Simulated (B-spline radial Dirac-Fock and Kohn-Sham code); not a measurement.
# Scattering functions of Os⁵⁵⁺

System: Os⁵⁵⁺, configuration [Ar] 3d3.

The computed values come from a radial B-spline solver: Dirac-Fock densities. f₀ is the Fourier transform of the spherical electron density, S the Waller-Hartree incoherent function, and s = sin θ/λ. The electron scattering factor follows from the Mott-Bethe formula f_e = 0.023934 Å⁻¹·(Z − f₀)/s².

| s (Å⁻¹) | f₀ | S | f_e (Å) |
| --- | --- | --- | --- |
| 0 | 21.000 | 0.000 | – |
| 0.09 | 20.974 | 0.026 | 162.593 |
| 0.11 | 20.961 | 0.039 | 108.869 |
| 0.14 | 20.936 | 0.063 | 67.240 |
| 0.17 | 20.906 | 0.092 | 45.627 |
| 0.21 | 20.857 | 0.141 | 29.927 |
| 0.26 | 20.781 | 0.215 | 19.550 |
| 0.32 | 20.670 | 0.324 | 12.932 |
| 0.39 | 20.513 | 0.477 | 8.731 |
| 0.48 | 20.268 | 0.713 | 5.789 |
| 0.59 | 19.909 | 1.058 | 3.857 |
| 0.73 | 19.364 | 1.574 | 2.544 |
| 0.89 | 18.637 | 2.250 | 1.733 |
| 1.09 | 17.605 | 3.186 | 1.176 |
| 1.34 | 16.188 | 4.431 | 0.797 |
| 1.65 | 14.362 | 5.980 | 0.542 |
| 2.03 | 12.215 | 7.751 | 0.370 |
| 2.49 | 9.992 | 9.594 | 0.255 |
| 3.06 | 7.971 | 11.412 | 0.174 |
| 3.75 | 6.461 | 13.064 | 0.118 |
| 4.61 | 5.393 | 14.583 | 0.080 |
| 5.66 | 4.480 | 15.984 | 0.053 |
| 6.95 | 3.475 | 17.262 | 0.036 |

f₀ starts at the number of electrons, 21, and has fallen to half at s ≈ 2.38 Å⁻¹. The sum of ⟨r²⟩ over the electrons is 0.4422 bohr². For an ion f_e diverges as s goes to zero, because of the net charge.
